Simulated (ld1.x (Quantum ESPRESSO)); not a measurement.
## Pseudopotential generation for neptunium: PAW, BLYP, scalar-relativistic.

ld1.x (Quantum ESPRESSO) 7.5 was run on this input:

```
&input
   title='Np', zed=93., rel=1, dft='BLYP', iswitch=3,
   config='[Rn] 5f4 6d1 7s1.5 7p0',
   nld=4, rlderiv=4.30, eminld=-6.0, emaxld=5.0, deld=0.02
 /
 &inputp
   pseudotype=3, lpaw=.true., tm=.true., lloc=-1, rcloc=1.75,
   nlcc=.true., new_core_ps=.true.,
   which_augfun='BESSEL', rmatch_augfun=1.00,
   file_pseudopw='Np.UPF', file_wfcaegen='ae.wfc', file_wfcncgen='nc.wfc', file_beta='beta', file_chi='chi', file_wfcusgen='us.wfc'
 /
8
6S  1  0   2.00   0.00  1.80  1.85  0.0
7S  2  0   1.50   0.00  1.80  1.85  0.0
6P  2  1   6.00   0.00  3.30  3.50  0.0
7P  3  1   0.00   0.00  3.30  3.50  0.0
6D  3  2   1.00   0.00  3.00  3.95  0.0
6D  3  2   0.00   1.05  3.00  3.95  0.0
5F  4  3   4.00   0.00  1.05  1.25  0.0
5F  4  3   0.00   0.45  1.05  1.25  0.0
 &test
   configts(1)='5f4 6s2 6p6 6d1 7s1.5 7p0'
 /
```

Command:

```bash
ld1.x < Np.in > Np.out
```

Resulting log (shortened: banner, matrices, multipoles, cross overlaps and the repeated all-electron block are left out):

```
Program LD1 v.7.5
     --------------------------- All-electron run ----------------------------

     Np
     scalar relativistic calculation

     atomic number is 93.00
     dft =BLYP   lsd =0 sic =0 latt =0  beta=0.20 tr2=1.0E-14
     Exchange-correlation= BLYP
                           (   1   3   1   3   0   0   0)
     mesh =1293 r(mesh) = 101.23054 a.u. xmin = -7.00 dx = 0.01250
     1 Ry =  13.60569312 eV, c = 137.03599908

     n l     nl                  e(Ry)          e(Ha)          e(eV)
     1 0     1S 1( 2.00)     -8764.1895     -4382.0947   -119242.8724
     2 0     2S 1( 2.00)     -1645.7009      -822.8504    -22390.9010
     2 1     2P 1( 6.00)     -1360.9649      -680.4825    -18516.8713
     3 0     3S 1( 2.00)      -417.1932      -208.5966     -5676.2030
     3 1     3P 1( 6.00)      -338.4206      -169.2103     -4604.4474
     4 0     4S 1( 2.00)      -107.2086       -53.6043     -1458.6469
     4 1     4P 1( 6.00)       -81.5071       -40.7536     -1108.9608
     3 2     3D 1(10.00)      -271.5015      -135.7507     -3693.9660
     5 0     5S 1( 2.00)       -24.1634       -12.0817      -328.7595
     5 1     5P 1( 6.00)       -16.1721        -8.0860      -220.0323
     4 2     4D 1(10.00)       -56.1251       -28.0625      -763.6208
     6 0     6S 1( 2.00)        -3.8752        -1.9376       -52.7253
     5 2     5D 1(10.00)        -7.8879        -3.9440      -107.3206
     4 3     4F 1(14.00)       -29.3617       -14.6808      -399.4862
     6 1     6P 1( 6.00)        -1.9645        -0.9823       -26.7290
     5 3     5F 1( 4.00)        -0.5130        -0.2565        -6.9796
     6 2     6D 1( 1.00)        -0.3554        -0.1777        -4.8353
     7 0     7S 1( 1.50)        -0.4936        -0.2468        -6.7163
     7 1     7P 1( 0.00)        -0.2275        -0.1138        -3.0956

     final scf error:  1.8E-15 reached in  27 iterations

     Etot =  -57537.029226 Ry,  -28768.514613 Ha, -782831.162856 eV

     Ekin =   68088.000018 Ry,   34044.000009 Ha,  926384.433597 eV
     Encl = -146004.803708 Ry,  -73002.401854 Ha,-1986496.553735 eV
     Eh   =   21344.453938 Ry,   10672.226969 Ha,  290406.090158 eV
     Exc  =    -964.679473 Ry,    -482.339737 Ha,  -13125.132876 eV

     normalization and overlap integrals

     s(1S/1S) =  1.000000  <r> =   0.0134  <r2> =    0.0003  r(max) =   0.0080
     s(2S/2S) =  1.000000  <r> =   0.0563  <r2> =    0.0038  r(max) =   0.0476
     s(2P/2P) =  1.000000  <r> =   0.0527  <r2> =    0.0034  r(max) =   0.0405
     s(3S/3S) =  1.000000  <r> =   0.1454  <r2> =    0.0242  r(max) =   0.1343
     s(3P/3P) =  1.000000  <r> =   0.1500  <r2> =    0.0261  r(max) =   0.1377
     s(4S/4S) =  1.000000  <r> =   0.3145  <r2> =    0.1116  r(max) =   0.2989
     s(4P/4P) =  1.000000  <r> =   0.3395  <r2> =    0.1308  r(max) =   0.3222
     s(3D/3D) =  1.000000  <r> =   0.1365  <r2> =    0.0218  r(max) =   0.1127
     s(5S/5S) =  1.000000  <r> =   0.6524  <r2> =    0.4755  r(max) =   0.6172
     s(5P/5P) =  1.000000  <r> =   0.7354  <r2> =    0.6067  r(max) =   0.6907
     s(4D/4D) =  1.000000  <r> =   0.3520  <r2> =    0.1425  r(max) =   0.3222
     s(6S/6S) =  1.000000  <r> =   1.4353  <r2> =    2.3013  r(max) =   1.3230
     s(5D/5D) =  1.000000  <r> =   0.8616  <r2> =    0.8428  r(max) =   0.7826
     s(4F/4F) =  1.000000  <r> =   0.3474  <r2> =    0.1411  r(max) =   0.2808
     s(6P/6P) =  1.000000  <r> =   1.7810  <r2> =    3.5727  r(max) =   1.5760
     s(5F/5F) =  1.000000  <r> =   1.4078  <r2> =    2.4834  r(max) =   1.0176
     s(6D/6D) =  1.000000  <r> =   3.0767  <r2> =   11.2124  r(max) =   2.3511
     s(7S/7S) =  1.000000  <r> =   3.8414  <r2> =   16.6080  r(max) =   3.3364
     s(7P/7P) =  1.000000  <r> =   5.4487  <r2> =   33.6217  r(max) =   4.6758

     ------------------------ End of All-electron run ------------------------

     --------------------- Generating PAW atomic setup --------------------

      Generating local potential from pseudized AE potential:
      Matching radius rcloc =   1.7500

      Local pseudo, rcloc= 1.764 Estimated cut-off energy=     8.01 Ry

      Computing core charge for nlcc:

       r > 1.08 : true rho core
      Core charge pseudized with two Bessel functions
      Integrated core pseudo-charge :  28.57
      Wfc-us  6S rcutus= 1.854  Estimated cut-off energy=    15.22 Ry
      Wfc-us  7S rcutus= 1.854  Estimated cut-off energy=    26.80 Ry
      Wfc-us  6P rcutus= 3.464  Estimated cut-off energy=     7.45 Ry
      Wfc-us  7P rcutus= 3.464  Estimated cut-off energy=    13.95 Ry
      Wfc-us  6D rcutus= 3.925  Estimated cut-off energy=     7.59 Ry
      Wfc-us  6D rcutus= 3.925  Estimated cut-off energy=     6.91 Ry
      Wfc-us  5F rcutus= 1.243  Estimated cut-off energy=   100.18 Ry
      Wfc-us  5F rcutus= 1.243  Estimated cut-off energy=   102.93 Ry

     Required augmentation: BESSEL   radius:    1.000000
     Suggested rho cutoff for augmentation: 153.09 Ry

     Estimated PAW energy =-1064.737775 Ryd

     ------------------- End of pseudopotential generation -------------------

     Computing logarithmic derivative in   4.31100
     Computing logarithmic derivative in   4.31100
     Computing the partial wave expansion
     R is outside the sphere for l=    0 j= 0.00
     R is outside the sphere for l=    0 j= 0.00
     R is outside the sphere for l=    1 j= 0.00
     R is outside the sphere for l=    1 j= 0.00
     R is outside the sphere for l=    2 j= 0.00
     R is outside the sphere for l=    2 j= 0.00
     R is outside the sphere for l=    3 j= 0.00
     R is outside the sphere for l=    3 j= 0.00

     ---------------------- Testing the pseudopotential ----------------------

     Np
     scalar relativistic calculation

     atomic number is 93.00   valence charge is 15.00
     dft = SLA  LYP  B88  BLYP   lsd =0 sic =0 latt =0  beta=0.20 tr2=1.0E-14
     mesh =1293 r(mesh) = 101.23054 xmin = -7.00 dx = 0.01250

     n l     nl             e AE (Ry)        e PS (Ry)    De AE-PS (Ry)
     4 3     5F   1( 4.00)       -0.51299       -0.51296       -0.00003
     1 0     6S   1( 2.00)       -3.87524       -3.87528        0.00005
     2 1     6P   1( 6.00)       -1.96455       -1.96449       -0.00006
     3 2     6D   1( 1.00)       -0.35538       -0.35537       -0.00001
     2 0     7S   1( 1.50)       -0.49364       -0.49363       -0.00001
     3 1     7P   1( 0.00)       -0.22753       -0.22758        0.00006

     eps = 9.7E-15  iter = 26

     Etot =  -57537.029226 Ry,  -28768.514613 Ha, -782831.162856 eV
     Etotps = -1064.737765 Ry,    -532.368883 Ha,  -14486.495291 eV

     Ekin =     250.174720 Ry,     125.087360 Ha,    3403.800462 eV
     Encl =    -452.285480 Ry,    -226.142740 Ha,   -6153.657441 eV
     Ehrt =     102.052844 Ry,      51.026422 Ha,    1388.499681 eV
     Ecxc =    -964.679849 Ry,    -482.339925 Ha,  -13125.137993 eV
     (Ecc =     -85.006630 Ry,     -42.503315 Ha,   -1156.574118 eV)

     ---------------------- End of pseudopotential test ----------------------
```

The ghost test of this file was not conclusive. Its overlap operator is not positive definite in a basis up to 400 Ry (lowest eigenvalue p -0.51), so the file is unfit for use: the generalised eigenproblem breaks down once the basis is large enough, and its test numbers describe a broken file.

Generation and configuration tests took about 3 s on one core of a shared server CPU.

Transferability test of the new file with ld1.x, input:

```
&input
   title='Np', zed=93., rel=1, dft='BLYP', iswitch=2,
   config='[Rn] 5f4 6d1 7s1.5 7p0'
 /
 &test
   file_pseudo='Np.UPF', nconf=8,
   configts(1)='5f4 6s2 6p6 6d1 7s1.5 7p0',
   configts(2)='5f4 6s2 6p6 6d1 7s2 7p0',
   configts(3)='5f4 6s2 6p6 6d1 7s1 7p0',
   configts(4)='5f4 6s2 6p6 6d1 7s0 7p0',
   configts(5)='5f4 6s2 6p6 6d1 7s0 7p2',
   configts(6)='5f4 6s2 6p6 6d1 7s0 7p1',
   configts(7)='5f4 6s2 6p6 6d1.5 7s1.5 7p0',
   configts(8)='5f4 6s2 6p6 6d0 7s0 7p0'
 /
```

```bash
ld1.x < Np.test.in > Np.test.out
```

Pseudopotential blocks of its output, shortened (energy terms left out; the distinct warnings before each block abridged to one line each):

```
     ---------------------- Testing the pseudopotential ----------------------

     n l     nl             e AE (Ry)        e PS (Ry)    De AE-PS (Ry)
     4 3     5F   1( 4.00)       -0.51299       -0.51296       -0.00003
     1 0     6S   1( 2.00)       -3.87524       -3.87528        0.00005
     2 1     6P   1( 6.00)       -1.96455       -1.96449       -0.00006
     3 2     6D   1( 1.00)       -0.35538       -0.35537       -0.00001
     2 0     7S   1( 1.50)       -0.49364       -0.49363       -0.00001
     3 1     7P   1( 0.00)       -0.22753       -0.22758        0.00006

     eps = 4.0E-15  iter = 39

     Etot =  -57537.029226 Ry,  -28768.514613 Ha, -782831.162857 eV
     Etotps = -1064.737766 Ry,    -532.368883 Ha,  -14486.495296 eV

     ---------------------- End of pseudopotential test ----------------------

          ---------------------- Testing the pseudopotential ----------------------

     n l     nl             e AE (Ry)        e PS (Ry)    De AE-PS (Ry)
     4 3     5F   1( 4.00)       -0.29613       -0.29806        0.00193
     1 0     6S   1( 2.00)       -3.65741       -3.65982        0.00242
     2 1     6P   1( 6.00)       -1.74695       -1.74716        0.00021
     3 2     6D   1( 1.00)       -0.15492       -0.15466       -0.00026
     2 0     7S   1( 2.00)       -0.30678       -0.30705        0.00027
     3 1     7P   1( 0.00)       -0.07599       -0.07698        0.00099

     eps = 2.5E-15  iter = 27

     Etot =  -57537.228594 Ry,  -28768.614297 Ha, -782833.875404 eV
     Etotps = -1064.937314 Ry,    -532.468657 Ha,  -14489.210294 eV
     dEtot_ae =      -0.199368 Ry
     dEtot_ps =      -0.199549 Ry,   Delta E=       0.000180 Ry

     ---------------------- End of pseudopotential test ----------------------

          ---------------------- Testing the pseudopotential ----------------------

     n l     nl             e AE (Ry)        e PS (Ry)    De AE-PS (Ry)
     4 3     5F   1( 4.00)       -0.75008       -0.74861       -0.00147
     1 0     6S   1( 2.00)       -4.11367       -4.11140       -0.00227
     2 1     6P   1( 6.00)       -2.20203       -2.20219        0.00015
     3 2     6D   1( 1.00)       -0.57317       -0.57364        0.00047
     2 0     7S   1( 1.00)       -0.69375       -0.69329       -0.00046
     3 1     7P   1( 0.00)       -0.39450       -0.39388       -0.00063

     eps = 8.9E-15  iter = 62

     Etot =  -57536.733036 Ry,  -28768.366518 Ha, -782827.132983 eV
     Etotps = -1064.441530 Ry,    -532.220765 Ha,  -14482.464808 eV
     dEtot_ae =       0.296190 Ry
     dEtot_ps =       0.296235 Ry,   Delta E=      -0.000045 Ry

     ---------------------- End of pseudopotential test ----------------------

          Warning: n=2, l=1 expected 0 nodes, found 1
     ---------------------- Testing the pseudopotential ----------------------

     n l     nl             e AE (Ry)        e PS (Ry)    De AE-PS (Ry)
     4 3     5F   1( 4.00)       -1.27350       -1.27199       -0.00151
     1 0     6S   1( 2.00)       -4.64064       -4.63447       -0.00617  !
     2 1     6P   1( 6.00)       -2.72455       -2.72778        0.00323
     3 2     6D   1( 1.00)       -1.04983       -1.05306        0.00324
     2 0     7S   1( 0.00)       -1.12468       -1.12346       -0.00122
     3 1     7P   1( 0.00)       -0.76011       -0.76316        0.00305

     eps = 8.0E-15  iter = 22

     Etot =  -57535.827344 Ry,  -28767.913672 Ha, -782814.810419 eV
     Etotps = -1063.536333 Ry,    -531.768166 Ha,  -14470.148971 eV
     dEtot_ae =       1.201882 Ry
     dEtot_ps =       1.201433 Ry,   Delta E=       0.000449 Ry

     ---------------------- End of pseudopotential test ----------------------
```

The test run then stopped with an error in new_paw_hamiltonian: “negative rho”.
